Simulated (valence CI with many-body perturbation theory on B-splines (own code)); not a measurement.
**Basis-set convergence for Lr70+**

Calculated by valence CI with perturbative core correlation (CI+MBPT): five valence electrons over a frozen Dirac-Fock core [Ar] 3d10, radial functions for each j: 9 s, 9 p, 8 d, 6 f, 3 g, 1 h, with the one-electron correlation potential Σ1, the two-electron term Σ2, the three-electron term Σ3, Breit, model QED; selected CI, second order for the rest, scaled by the run's own slope (own B-spline code, finite nucleus).

The last digits are not significant, and no measured levels were compared; by estimate large intervals hold to a few tenths of a per cent, small ones and those within an open d or f shell to about a per cent. Among the levels kept, up to 690 cm⁻¹ of a level comes from second order outside the variational space, and about a tenth of that is noise between levels of different J, which matters for small intervals.

The reference run has the lowest level (4s^2 4p1/2^2 4p3/2) J=3/2 and an ionisation energy of 5252.11 eV. Its largest variational space holds 20000 state functions.

Levels are named by their leading jj configuration (3d3/2^4 stands for four electrons in 3d with j = 3/2), which in mixed levels can hold well under half, so a name can repeat and another be missing. Letters in brackets count levels of one name in rising energy.

Changed runs:
A. basis 6 s, 6 p, 5 d, 3 f, 1 g
B. basis 5 s, 5 p, 4 d, 2 f

Excitation energies of the reference run in cm⁻¹, and shifts in cm⁻¹:

| Level | Reference | A | B |
| --- | --- | --- | --- |
| (4s^2 4p1/2^2 4d3/2) J=3/2 | 2118200 | +138 | +987 |
| (4s^2 4p1/2^2 4d5/2) J=5/2 | 3121970 | +197 | +1193 |
| (4s^2 4p1/2 4p3/2^2) J=3/2 | 4606690 | -235 | -785 |
| (4s^2 4p1/2 4p3/2^2) J=5/2 | 4670760 | -84 | -222 |
| (4s^2 4p1/2 4p3/2^2) J=1/2 | 4762120 | -19 | +49 |
| (4s^2 4p1/2^2 4f5/2) J=5/2 | 5410050 | +941 | +3894 |
| (4s^2 4p1/2^2 4f7/2) J=7/2 | 5723750 | +1079 | +4150 |
| (4s 4p1/2^2 4p3/2^2) J=5/2 | 6097480 | -243 | -772 |
| (4s 4p1/2^2 4p3/2^2) J=1/2 | 6295890 | -87 | -127 |
| (4s 4p1/2^2 4p3/2^2) J=3/2 | 6309860 | -122 | -201 |
| (4s^2 4p1/2 4p3/2 4d3/2) J=5/2 [a] | 6708010 | -118 | -8.5 |
| (4s^2 4p1/2 4p3/2 4d3/2) J=3/2 [a] | 6721120 | -153 | -121 |
| Ionisation energy (eV) | 5252.11 | -0.06 | -0.20 |

Cost: 3 timed runs behind this took 33 to 70 s of wall time each, on one thread of Arm Neoverse V1. The hosts were shared with other jobs.
